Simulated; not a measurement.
Computed with an electronic-structure code on PBE0-D4/def2-TZVP structures; ΔE is electronic, products minus reactants. CCSD(T)/CBS is the MP2 limit (def2-TZVPP, def2-QZVPP) plus CCSD(T) − MP2 in def2-TZVPP, frozen cores. This one scheme is used for every species. DFT in def2-TZVPP. HSE06 is defined as in plane-wave codes. One conformer a species, not always the lowest.

Consider the ligand exchange at a B–N bond: `BCBN` + HCl → `BCBCl` + NH₃.

| level | ΔE (kcal/mol) | difference from CCSD(T)/CBS |
| --- | --- | --- |
| revPBE-D4 | 9.1 | 0.1 |
| BLYP-D4 | 9.9 | 0.9 |
| r2SCAN-D4 | 9.1 | 0.1 |
| B97M-V | 8.5 | -0.5 |
| ωB97M-V | 9.6 | 0.6 |
| BLYP | 9.8 | 0.8 |
| r2SCAN0 | 9.1 | 0.1 |
| HSE06 | 9.3 | 0.3 |
| RPA@PBE/def2-TZVPP | 9.6 | 0.6 |
| MP2/def2-SVP | 11.1 | 2.1 |
| CCSD(T)/CBS | 9.0 | 0 |

Largest T1 diagnostic among the species: 0.012.

At CCSD(T), def2-SVP lies +2.6 kcal/mol from the extrapolated value and def2-TZVPP +0.5 kcal/mol. Leaving LDA and LC-ωPBE aside and taking each functional with its dispersion term where it has one, the values, not all of them listed here, spread over 2.2 kcal/mol, from B97M-V to CAM-B3LYP-D4. LDA lies +2.7 kcal/mol from PBE without D4.

CCSD(T)/CBS has its own doubt, a few kJ/mol and more with outer-core shells, so smaller differences from it don't rank the levels.

Wall-clock times of runs on species here (2 to 11 atoms): revPBE-D4/def2-TZVPP single point (4 runs), 0.2 to 2.5 s each; PBE0-D4/def2-TZVP vibrational analysis (4 runs), 1.5 s to 2.4 min each. They ran on 2 threads of AMD EPYC 7R13 or Arm Neoverse V1 (where recorded). Some hosts were shared with other jobs. The program was a development build.
